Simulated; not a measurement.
Species: Ce. Configuration: [Kr] 4d10 4f1 5s2 5p4 5d3 6s2 (not the ground configuration).

All-electron calculation, scalar-relativistic Kohn-Sham, r2SCAN, spin-polarised, spherical densities, finite nucleus; open shells are filled with parallel spins first (spin-orbit coupling, left out, can overturn this in heavy ions); meta-GGA in the generalised Kohn-Sham scheme; Fermi nuclear charge, rms radius 4.8771 fm. Program: a radial shooting solver on a logarithmic mesh with Libxc functionals.

Energy parts (eV):
part                      energy
total                 -241084.52
kinetic                255519.60
electron-nucleus      -583695.87
Hartree                 92796.70
exchange-correlation    -5704.94

Orbitals (lengths in bohr, moments of r in powers of bohr; <r^-3> diverges for s and p1/2; r(max) is where P^2 peaks; r(90%) holds 90 % of the orbital's charge):
| orbital | occ. | eigenvalue (eV) | r(90%) | r(max) | <r^-3> |
|---|---|---|---|---|---|
| 1s up | 1 | -40338.97 | 0.0443 | 0.01574 | - |
| 1s down | 1 | -40338.77 | 0.0443 | 0.01574 | - |
| 2s up | 1 | -6482.423 | 0.163 | 0.08902 | - |
| 2s down | 1 | -6482.214 | 0.163 | 0.08902 | - |
| 2p up | 3 | -5803.051 | 0.150 | 0.07169 | 7974 |
| 2p down | 3 | -5802.788 | 0.150 | 0.07169 | 7974 |
| 3s up | 1 | -1407.219 | 0.408 | 0.2543 | - |
| 3s down | 1 | -1406.764 | 0.408 | 0.2543 | - |
| 3p up | 3 | -1189.920 | 0.414 | 0.2490 | 1603 |
| 3p down | 3 | -1189.406 | 0.414 | 0.2490 | 1603 |
| 3d up | 5 | -881.4622 | 0.396 | 0.2055 | 218.6 |
| 3d down | 5 | -880.9363 | 0.396 | 0.2055 | 218.7 |
| 4s up | 1 | -292.2244 | 0.914 | 0.5930 | - |
| 4s down | 1 | -290.7231 | 0.915 | 0.5933 | - |
| 4p up | 3 | -220.8422 | 0.980 | 0.6188 | 342.0 |
| 4p down | 3 | -219.3641 | 0.979 | 0.6192 | 341.1 |
| 4d up | 5 | -117.7774 | 1.12 | 0.6518 | 38.59 |
| 4d down | 5 | -116.1687 | 1.11 | 0.6522 | 38.65 |
| 4f up | 1 | -9.9868 | 1.82 | 0.7047 | 4.360 |
| 4f down | 0 | -7.5252 | 1.74 | 0.7007 | 4.567 |
| 5s up | 1 | -46.6170 | 2.16 | 1.371 | - |
| 5s down | 1 | -42.0930 | 2.14 | 1.361 | - |
| 5p up | 3 | -28.4603 | 2.51 | 1.532 | 51.43 |
| 5p down | 1 | -23.6844 | 2.51 | 1.519 | 52.91 |
| 5d up | 3 | -5.7862 | 3.88 | 2.020 | 3.363 |
| 5d down | 0 | -2.1758 | 5.19 | 2.136 | 2.345 |
| 6s up | 1 | -4.6526 | 5.72 | 3.453 | - |
| 6s down | 1 | -3.6723 | 6.56 | 3.821 | - |

The highest occupied level is 6s down at -3.672 eV. The configuration is held as typed, so some empty levels lie below it. Spin moment in Bohr magnetons: 6.

The run behind this took 0.4 s on one thread (processor not recorded).
